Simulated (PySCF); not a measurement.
Level of theory: TPSSh-D3(BJ)/def2-TZVP // TPSS-D3(BJ)/def2-SVP (PySCF 2.14.0). All species are isolated molecules in the gas phase. One relaxed conformer stands for a flexible species; it need not be the lowest. 

Reference species: [Zr(CH3)4] (neutral, multiplicity 1).

```json
{
  "HOMO": "-6.72 eV",
  "HOMO–LUMO gap": "5.43 eV",
  "coordination_number": "4",
  "LUMO": "-1.29 eV"
}
```

Changed species: [Mo(=O)2(CH3)2] (M = Mo, dioxo; the reference has M = Zr).

Task: What does the change do to the HOMO, HOMO–LUMO gap, coordination number and LUMO?

Result: the HOMO decreases by 1.15 eV, to -7.87 eV; the HOMO–LUMO gap drops by 0.85 eV, to 4.58 eV; the coordination number stays essentially unchanged; the LUMO decreases by 2.00 eV, to -3.29 eV.
